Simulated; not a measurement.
`CBB(C)F` and `CB(F)I` differ in one atom or group.

PBE0-D4/def2-TZVP geometries, multiplicity 1. Each molecule was computed in one conformer, which needn't be the lowest.

Elements past krypton have def2 core potentials.  Spin–orbit coupling is left out; it splits and shifts lone-pair levels of the heavy atoms by tenths of an eV.

```tsv
property	`CBB(C)F`
LUMO energy (ωB97M-V/def2-TZVPP) / eV	0.66
HOMO energy (B3LYP/def2-TZVPP) / eV	-7.41
HOMO energy (ωB97M-V/def2-TZVPP) / eV	-9.85
size of the dipole moment (PBE/def2-TZVPP) / D	1.52
HOMO energy (PBE/def2-TZVPP) / eV	-6.17
HOMO–LUMO gap (PBE0/def2-TZVPP) / eV	6.29
```

Task: What does the change do to each property? (Best estimate.)

Result: The calculation gave: 
```
                                      property  `CB(F)I`  shift
         LUMO energy (ωB97M-V/def2-TZVPP) / eV      1.13   0.47
           HOMO energy (B3LYP/def2-TZVPP) / eV     -7.40   0.01
         HOMO energy (ωB97M-V/def2-TZVPP) / eV     -9.80   0.05
size of the dipole moment (PBE/def2-TZVPP) / D      1.61   0.09
             HOMO energy (PBE/def2-TZVPP) / eV     -6.49  -0.32
          HOMO–LUMO gap (PBE0/def2-TZVPP) / eV      6.74   0.45
```

With PBE0 the HOMO falls by 0.07 eV and the LUMO rises by 0.38 eV, so the gap widens by about 0.45 eV. PBE moves the HOMO by -0.32 eV and ωB97M-V by 0.05 eV. Dipoles are sizes alone; their direction can turn.

B3LYP here is the variant with VWN-RPA as its local correlation; programs differ in this.

Positive LUMOs are unbound, so they and the gaps depend on the basis.

Wall-clock times of runs on species here (7 to 12 atoms): PBE0-D4/def2-TZVPP single point (2 runs), 1.9 to 2.8 s each on 2 to 4 threads; B97M-V/def2-TZVPP single point, 7 s on 2 threads; wB97M-V/def2-TZVPP single point (2 runs), 7.5 to 11 s each on 2 to 4 threads; PBE0-D4/def2-TZVP relaxation (2 runs), 35 s to 2.2 min each on 2 to 4 threads; PBE0-D4/def2-TZVP vibrational analysis, 2.4 min on 2 threads. The processor was Arm Neoverse V2 (where recorded). Some hosts were shared, and the program was a development build.
